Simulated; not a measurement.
Input (PBE0/def2-TZVP):

Input:
```yaml
crystal:
  periodic: [false, false, false]
  atoms:
    - {symbol: Sb, position_ang: [-0.00000000, -0.00000000, -1.29667752]}
    - {symbol: Sb, position_ang: [0.00000000, 0.00000000, 1.29667752]}
basis:
  gaussian:
    orbitals: def2-TZVP
hamiltonian:
  xc: {name: PBE0}
total_charge: 1
magnetization: {spin_polarized: true, initial_magnetization: 1}
```

End of the output:

```
integrals: 0.03 GiB planned
882 factors; their error is unknown
mean field: 0.41 GiB planned
mean field evaluation 1: about -13066.6453 eV, gradient 1.4e1 eV
mean field evaluation 2: about -13066.7698 eV, gradient 1.5e1 eV
mean field evaluation 4: about -13067.4696 eV, gradient 2.8e-1 eV
mean field evaluation 8: about -13067.8300 eV, gradient 5.8e-3 eV
mean field evaluation 16: about -13067.8300 eV, gradient 8.1e-5 eV
mean field evaluation 32: about -13067.7341 eV, gradient 1.0e0 eV
mean field -13067.83000836 eV, -480.2338951140 hartree, gradient 9.2e-6 eV, S^2 0.752370; 4 other end points of the search recorded, 0 dependent functions left out
reference -13067.83003382 eV, -480.2338960495 hartree; 23, 22 occupied and 77, 78 virtual orbitals, 882 factors
Total energy: -13067.83003382 eV, -480.2338960495 hartree
```
